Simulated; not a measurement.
The numbers below are computed, except where a source is named.
Coulomb parameter of the 6d shell of the hassium ion Hs2+ in the model configuration [Rn] 5f14 6d3.5 7s1 7p1.5, as a second difference U = [E(n + 1) + E(n - 1) - 2 E(n)] / (1)^2 with all orbitals relaxed. "Bare": the charge of the atom changes with n. "Screened": the 7p shell takes up the change at fixed total charge, which measures U(6d,6d) + U(7p,7p) - 2 U(6d,7p). Level of theory: scalar-relativistic Kohn-Sham, PBE, spin-unpolarised, spherical densities, finite nucleus; Fermi nuclear charge, rms radius 5.97 fm (estimated from 0.836 A^(1/3) + 0.57 fm) (a radial shooting solver on a logarithmic mesh with Libxc functionals).

| case | configuration | E - E(n) (eV) |
|---|---|---|
| start | [Rn] 5f14 6d3.5 7s1 7p1.5 | 0.000 |
| bare +1 | [Rn] 5f14 6d4.5 7s1 7p1.5 | -22.231 |
| bare -1 | [Rn] 5f14 6d2.5 7s1 7p1.5 | 32.932 |
| screened +1 | [Rn] 5f14 6d4.5 7s1 7p0.5 | -10.572 |
| screened -1 | [Rn] 5f14 6d2.5 7s1 7p2.5 | 12.125 |

U(bare) = 10.702 eV, U(screened by 7p) = 1.553 eV, against the Slater integral F0(6d,6d) = 13.555 eV with frozen orbitals.

Time and hardware: 5 timed runs behind this needed 0.18 to 0.19 s of wall time each (median 0.18 s), on one thread (processor not recorded).
